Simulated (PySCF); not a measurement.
# Diatomics of Br with the halogens

PBE0 with triple-zeta basis sets in PySCF, for the lowest determinant that a PBE0 search found; no spin–orbit coupling. De refers to high-spin ground-configuration atoms. A positive dipole means M(−)Br(+).

```json
{"M": "F", "basis": "def2-TZVPP", "state (unpaired electrons)": "singlet (closed shell)", "Re (Å)": "1.753", "ωe (cm⁻¹)": "702", "De (eV)": "2.63", "μ (D)": "1.36"}
{"M": "Cl", "basis": "x2c-TZVPPall", "state (unpaired electrons)": "singlet (closed shell)", "Re (Å)": "2.133", "ωe (cm⁻¹)": "459", "De (eV)": "2.41", "μ (D)": "0.51"}
{"M": "Br", "basis": "def2-TZVPP", "state (unpaired electrons)": "singlet (closed shell)", "Re (Å)": "2.281", "ωe (cm⁻¹)": "336", "De (eV)": "2.26", "μ (D)": "n/a"}
{"M": "I", "basis": "x2c-TZVPPall", "state (unpaired electrons)": "singlet (closed shell)", "Re (Å)": "2.464", "ωe (cm⁻¹)": "280", "De (eV)": "2.17", "μ (D)": "-0.63"}
{"M": "At", "basis": "x2c-TZVPPall", "state (unpaired electrons)": "singlet (closed shell)", "Re (Å)": "2.552", "ωe (cm⁻¹)": "249", "De (eV)": "2.14", "μ (D)": "-1.31"}
```

By what factor does the well depth vary along the series?

At PBE0 it runs from 2.14 eV (AtBr) to 2.63 eV (BrF), a factor of 1.23.

The rows differ in basis set, which adds steps of its own.

Down a group the atoms grow and get heavier, so bonds lengthen and wavenumbers fall; this series shows no clear exception.

These are scalar-relativistic numbers at best; spin–orbit coupling would shift them, the dissociation energy most.
